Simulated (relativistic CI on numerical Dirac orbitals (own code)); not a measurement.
# Sensitivity of the levels of Pa43+ to α and to the nuclear radius

Method of calculation: Dirac-Coulomb-Breit CI, KLI orbitals optimised for each configuration, derivatives by finite differences, unscaled Slater integrals, QED left out (own radial code, finite nucleus).

Configuration list (outside the closed core [Ar] 3d10): 4s2 4p6 4d10 4f2, 4s2 4p6 4d9 4f3, 4s2 4p6 4d10 4f 5s, 4s2 4p5 4d10 4f3, 4s2 4p6 4d10 4f 5p, 4s2 4p6 4d10 5s2, 4s 4p6 4d10 4f3, 4s2 4p6 4d10 5s 5p. Levels of other configurations are missing.

With x = (α/α₀)² − 1 an excitation energy changes as ω = ω₀ + qx; K = 2q/ω₀ is the relative enhancement. Terms are leading LS components, so labels can repeat. The field-shift factor is F = δν/δ⟨r²⟩ for the transition from the lowest level.

Lowest level 4s2 4p6 4d10 4f2 3H_4.

```csv
Level,ω₀ (cm⁻¹),q (cm⁻¹),K,F (GHz/fm²)
4s2 4p6 4d10 4f2 3F_2,35123,5136,0.292,1.03
4s2 4p6 4d10 4f2 3H_5,106701,104600,1.96,10.1
4s2 4p6 4d10 4f2 1G_4,125658,104100,1.66,10.4
4s2 4p6 4d10 4f2 3F_3,127861,105900,1.66,10.5
4s2 4p6 4d10 4f2 3P_0,131079,13900,0.212,3.68
4s2 4p6 4d10 4f2 3H_6,166133,122300,1.47,12.7
4s2 4p6 4d10 4f2 3P_2,177262,103800,1.17,11.4
4s2 4p6 4d10 4f2 3P_1,203598,107200,1.05,12.1
4s2 4p6 4d10 4f2 3F_4,241191,210600,1.75,20.8
4s2 4p6 4d10 4f2 1I_6,245728,189400,1.54,19.3
4s2 4p6 4d10 4f2 3P_2,297433,208500,1.4,21.7
4s2 4p6 4d10 4f2 1S_0,405422,199300,0.983,23.2
4s2 4p6 4d9 4f3 5H°_4,2284850,21070,0.0184,82.3
4s2 4p6 4d9 4f3 5H°_3,2286895,30340,0.0265,82.8
4s2 4p6 4d9 4f3 5G°_2,2295266,30490,0.0266,82.1
4s2 4p6 4d9 4f3 5I°_5,2307354,20310,0.0176,82.7
4s2 4p6 4d9 4f3 3D°_2,2326720,25280,0.0217,83
4s2 4p6 4d9 4f3 5K°_6,2328275,17170,0.0147,82.9
4s2 4p6 4d9 4f3 3L°_7,2328365,15590,0.0134,82.9
4s2 4p6 4d9 4f3 5D°_1,2338866,31330,0.0268,83.6
4s2 4p6 4d9 4f3 3G°_4,2357945,28470,0.0241,84.3
4s2 4p6 4d9 4f3 3F°_3,2370456,35580,0.03,84.2
4s2 4p6 4d9 4f3 5D°_0,2376115,55140,0.0464,86.2
```

At this charge energies of transitions that change n are usually good to better than 1 %, and those within a shell (Δn = 0) to a few per cent.
